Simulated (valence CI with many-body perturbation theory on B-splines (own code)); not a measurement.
E1 line list for Rg XCVII

Level of theory: configuration interaction combined with many-body perturbation theory (CI+MBPT): five valence electrons over a frozen Dirac-Fock core [Ne], radial functions for each j: 9 s, 9 p, 8 d, 6 f, 3 g, 1 h, with the one-electron correlation potential Σ1, the two-electron term Σ2, the three-electron term Σ3, Breit, model QED; selected CI, second order for the rest (own B-spline code, finite nucleus).

No measured spectrum was set against this ion. As an estimate, large intervals hold to a few tenths of a per cent, small ones and those within an open d or f shell to about a per cent. Among the levels kept, up to 620 cm⁻¹ of a level comes from second order outside the variational space, and about a tenth of that is noise between levels of different J, which matters for small intervals. The start configuration was taken from a lighter ion of the sequence.

Lines 201 to 223 of 223 in falling wavelength, among levels below 4306.4 eV, chosen from the strongest by gf and those to the six lowest levels. Wavelengths and rates use the calculated energies. Electric multipoles are in the length gauge, E1 and E2 with the static RPA response of the core. Weak lines are less certain than strong ones. Lines between different terms over intervals too small for the method are left out, as are lines whose strength nearly cancels. The highest levels of a list are the least certain.

Levels are named by their leading jj configuration (3d3/2^4 stands for four electrons in 3d with j = 3/2), which in mixed levels can hold well under half, so a name can repeat and another be missing. Letters in brackets count levels of one name in rising energy.

| λ vac (Å) | Upper | Lower | A (s⁻¹) | S (a.u.) with core polarisation | S without |
| --- | --- | --- | --- | --- | --- |
| 3.762 | (3s^2 3p1/2 3p3/2 3d3/2) J=1/2 [c] | (3s^2 3p1/2^2 3p3/2) J=3/2 | 2.52e+14 | 1.33e-02 | 1.34e-02 |
| 3.757 | (3s^2 3p1/2 3d3/2^2) J=1/2 | (3s^2 3p1/2^2 3d3/2) J=3/2 | 2.41e+14 | 1.26e-02 | 1.27e-02 |
| 3.753 | (3s^2 3p1/2 3p3/2 3d3/2) J=3/2 [c] | (3s^2 3p1/2^2 3p3/2) J=3/2 | 3.79e+14 | 3.95e-02 | 3.99e-02 |
| 3.752 | (3s^2 3p1/2 3d3/2 3d5/2) J=3/2 [b] | (3s^2 3p1/2^2 3d5/2) J=5/2 | 2.93e+14 | 3.05e-02 | 3.09e-02 |
| 3.743 | (3s^2 3p1/2 3d3/2^2) J=3/2 | (3s^2 3p1/2^2 3d3/2) J=3/2 | 3.72e+14 | 3.86e-02 | 3.90e-02 |
| 3.359 | (3s 3p1/2^2 3p3/2 3d5/2) J=5/2 | (3s^2 3p1/2^2 3d3/2) J=3/2 | 5.16e+07 | 5.80e-09 | 5.79e-09 |
| 3.341 | (3s 3p1/2^2 3p3/2 3d5/2) J=3/2 [a] | (3s^2 3p1/2^2 3d3/2) J=3/2 | 5.45e+11 | 4.01e-05 | 4.06e-05 |
| 3.318 | (3s^2 3p1/2 3d3/2 3d5/2) J=5/2 [a] | (3s^2 3p1/2^2 3d3/2) J=3/2 | 1.25e+08 | 1.35e-08 | 1.36e-08 |
| 3.317 | (3s^2 3p1/2 3p3/2 3d5/2) J=3/2 [a] | (3s^2 3p1/2^2 3p3/2) J=3/2 | 3.07e+11 | 2.21e-05 | 2.24e-05 |
| 3.311 | (3s^2 3p1/2 3p3/2 3d5/2) J=5/2 [a] | (3s^2 3p1/2^2 3p3/2) J=3/2 | 6.03e+10 | 6.48e-06 | 6.55e-06 |
| 3.309 | (3s 3p1/2^2 3p3/2 3d5/2) J=1/2 | (3s^2 3p1/2^2 3d3/2) J=3/2 | 9.51e+10 | 3.40e-06 | 3.43e-06 |
| 3.307 | (3s 3p1/2^2 3p3/2 3d5/2) J=3/2 [b] | (3s^2 3p1/2^2 3d3/2) J=3/2 | 5.04e+10 | 3.60e-06 | 3.63e-06 |
| 3.304 | (3s^2 3p1/2 3d3/2 3d5/2) J=5/2 [b] | (3s^2 3p1/2^2 3d3/2) J=3/2 | 3.00e+09 | 3.20e-07 | 3.26e-07 |
| 3.302 | (3s^2 3p1/2 3d3/2 3d5/2) J=3/2 [a] | (3s^2 3p1/2^2 3d3/2) J=3/2 | 1.57e+11 | 1.12e-05 | 1.13e-05 |
| 3.295 | (3s^2 3p1/2 3d3/2 3d5/2) J=1/2 | (3s^2 3p1/2^2 3d3/2) J=3/2 | 1.68e+10 | 5.92e-07 | 5.96e-07 |
| 3.291 | (3s^2 3p1/2 3p3/2 3d5/2) J=5/2 [b] | (3s^2 3p1/2^2 3p3/2) J=3/2 | 2.40e+10 | 2.53e-06 | 2.55e-06 |
| 3.270 | (3s^2 3p1/2 3p3/2 3d5/2) J=3/2 [b] | (3s^2 3p1/2^2 3p3/2) J=3/2 | 2.12e+11 | 1.46e-05 | 1.48e-05 |
| 3.268 | (3s^2 3p1/2 3p3/2 3d5/2) J=1/2 | (3s^2 3p1/2^2 3p3/2) J=3/2 | 5.36e+11 | 1.85e-05 | 1.86e-05 |
| 3.232 | (3s^2 3p1/2 3d3/2 3d5/2) J=5/2 [c] | (3s^2 3p1/2^2 3d3/2) J=3/2 | 1.48e+10 | 1.47e-06 | 1.49e-06 |
| 3.220 | (3s^2 3p1/2 3d3/2 3d5/2) J=3/2 [b] | (3s^2 3p1/2^2 3d3/2) J=3/2 | 6.93e+10 | 4.57e-06 | 4.61e-06 |
| 3.151 | (3s 3p1/2^2 3d3/2^2) J=3/2 | (3s^2 3p1/2^2 3p3/2) J=3/2 | 2.40e+06 | 1.48e-10 | 1.80e-10 |
| 3.136 | (3s 3p1/2^2 3d3/2^2) J=5/2 | (3s^2 3p1/2^2 3p3/2) J=3/2 | 1.34e+11 | 1.23e-05 | 1.24e-05 |
| 3.106 | (3s 3p1/2^2 3d3/2^2) J=1/2 | (3s^2 3p1/2^2 3p3/2) J=3/2 | 7.19e+08 | 2.13e-08 | 2.25e-08 |

The run behind this took 3.8 min on one thread of Intel Xeon Platinum 8259CL (Skylake/Cascade Lake). The host was shared, so the time is rough.
